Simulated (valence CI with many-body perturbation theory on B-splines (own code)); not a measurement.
The numbers below are computed, except where a source is named.
# Es93+: magnetic and hyperfine properties of the levels

Level of theory: configuration interaction combined with many-body perturbation theory (CI+MBPT): four valence electrons over a frozen Dirac-Fock core [He], radial functions for each j: 11 s, 11 p, 9 d, 7 f, 5 g, 2 h, 1 i, with the one-electron correlation potential Σ1 (screened to all orders), the two-electron term Σ2, the three-electron term Σ3, Breit, model QED; selected single and double excitations, second order for the rest (own B-spline code, finite nucleus).

No measured spectrum was set against this ion. As an estimate, large intervals hold to a few tenths of a per cent, small ones and those within an open d or f shell to about a per cent. Among the levels kept, up to 390 cm⁻¹ of a level comes from second order outside the variational space, and about a tenth of that is noise between levels of different J, which matters for small intervals.

A/g_I is the dipole constant over the nuclear g factor μ/I (μ in nuclear magnetons, uniformly magnetised nucleus), B/Q the quadrupole constant per barn. Both hold the static response of the core; the bare values leave it out. Large factors of s and p1/2 electrons are usually good to 5 to 10 %; those of open d and f shells near neutrality can be off by tens of per cent, and small factors of p3/2, d and f electrons come from cancelling terms and can be off by a factor of two or in sign, in half-filled shells by more. B is blank for J = 1/2, where it vanishes, and for nearly pure S terms. Energies count from the lowest level. Levels with J = 0 are left out.

Levels are named by their leading jj configuration (3d3/2^4 stands for four electrons in 3d with j = 3/2), which in mixed levels can hold well under half, so a name can repeat and another be missing. Letters in brackets count levels of one name in rising energy.

| Level | E (Ry) | g | A/g_I (MHz) | A/g_I bare | B/Q (MHz/b) | B/Q bare |
| --- | --- | --- | --- | --- | --- | --- |
| (2s^2 2p1/2 2p3/2) J=1 | 424.2 | 1.443 | -7140000 | -7070000 | 2340000 | 2340000 |
| (2s^2 2p1/2 2p3/2) J=2 | 425.3 | 1.093 | 1.16e+07 | 1.16e+07 | 4560000 | 4570000 |
| (2s 2p1/2^2 2p3/2) J=2 | 461.0 | 1.436 | 2.89e+07 | 2.87e+07 | 4590000 | 4600000 |
| (2s 2p1/2^2 2p3/2) J=1 | 470.9 | 1.100 | -2.46e+07 | -2.42e+07 | 2470000 | 2480000 |
| (2s^2 2p3/2^2) J=2 | 854.5 | 1.264 | 2230000 | 2270000 | 111000 | 111000 |
| (2s 2p1/2 2p3/2^2) J=2 [a] | 883.0 | 1.519 | 1.92e+07 | 1.91e+07 | 340000 | 340000 |
| (2s 2p1/2 2p3/2^2) J=3 | 886.2 | 1.256 | 2.63e+07 | 2.62e+07 | -7760 | -7820 |
| (2s 2p1/2 2p3/2^2) J=1 [a] | 897.2 | 1.281 | -3.20e+07 | -3.17e+07 | -921000 | -922000 |
| (2s 2p1/2 2p3/2^2) J=2 [b] | 897.3 | 1.009 | -2790000 | -2620000 | -240000 | -240000 |
| (2s 2p1/2 2p3/2^2) J=1 [b] | 897.9 | 1.237 | 7.26e+07 | 7.20e+07 | 638000 | 639000 |
| (2p1/2^2 2p3/2^2) J=2 | 936.3 | 1.269 | 2100000 | 2200000 | 108000 | 108000 |
| (2s 2p3/2^3) J=2 | 1320.2 | 1.416 | 2.91e+07 | 2.89e+07 | -4730000 | -4740000 |
| (2s 2p3/2^3) J=1 | 1330.0 | 1.114 | -2.48e+07 | -2.44e+07 | -2200000 | -2200000 |
| (2p1/2 2p3/2^3) J=1 | 1363.8 | 1.443 | -7330000 | -7170000 | -2330000 | -2340000 |
| (2p1/2 2p3/2^3) J=2 | 1364.9 | 1.089 | 1.16e+07 | 1.16e+07 | -4780000 | -4790000 |
| (2s^2 2p1/2 3s) J=1 | 1578.6 | 1.263 | 3.59e+07 | 3.57e+07 | -22900 | -22900 |
| (2s^2 2p1/2 3p1/2) J=1 | 1588.6 | 0.595 | 2.61e+07 | 2.60e+07 | -5090 | -5090 |
| (2s 2p1/2^2 3s) J=1 | 1613.0 | 1.945 | 7.07e+07 | 7.00e+07 | 4720 | 4730 |
| (2s 2p1/2^2 3p1/2) J=1 | 1624.4 | 1.277 | 6.08e+07 | 6.03e+07 | -8970 | -8980 |
| (2s^2 2p1/2 3p3/2) J=2 | 1716.7 | 1.120 | 1.05e+07 | 1.05e+07 | 1500000 | 1500000 |
| (2s^2 2p1/2 3p3/2) J=1 | 1716.9 | 1.489 | -9070000 | -9030000 | 757000 | 758000 |
| (2s^2 2p1/2 3d3/2) J=2 | 1723.6 | 0.718 | 1.03e+07 | 1.03e+07 | 294000 | 295000 |
| (2s^2 2p1/2 3d3/2) J=1 | 1725.7 | 0.821 | -9470000 | -9450000 | 142000 | 143000 |
| (2s 2p1/2^2 3p3/2) J=2 | 1751.0 | 1.429 | 2.21e+07 | 2.19e+07 | 1300000 | 1300000 |
| (2s 2p1/2^2 3p3/2) J=1 | 1752.4 | 1.147 | -2.65e+07 | -2.63e+07 | 763000 | 764000 |
| (2s^2 2p1/2 3d5/2) J=3 | 1753.7 | 1.072 | 6760000 | 6750000 | 278000 | 279000 |
| (2s^2 2p1/2 3d5/2) J=2 | 1754.1 | 1.307 | -707000 | -735000 | 434000 | 436000 |
| (2s 2p1/2^2 3d3/2) J=1 | 1758.5 | 0.479 | -2.69e+07 | -2.67e+07 | 139000 | 140000 |
| (2s 2p1/2^2 3d3/2) J=2 | 1758.8 | 1.065 | 2.77e+07 | 2.74e+07 | 274000 | 275000 |
| (2s 2p1/2^2 3d5/2) J=3 | 1787.7 | 1.299 | 1.84e+07 | 1.82e+07 | 271000 | 272000 |
| (2s 2p1/2^2 3d5/2) J=2 | 1789.3 | 1.042 | -1.81e+07 | -1.79e+07 | 218000 | 219000 |

The calculation behind this took 3.3 min of wall time on one thread of Arm Neoverse V2. The host was shared with other jobs.
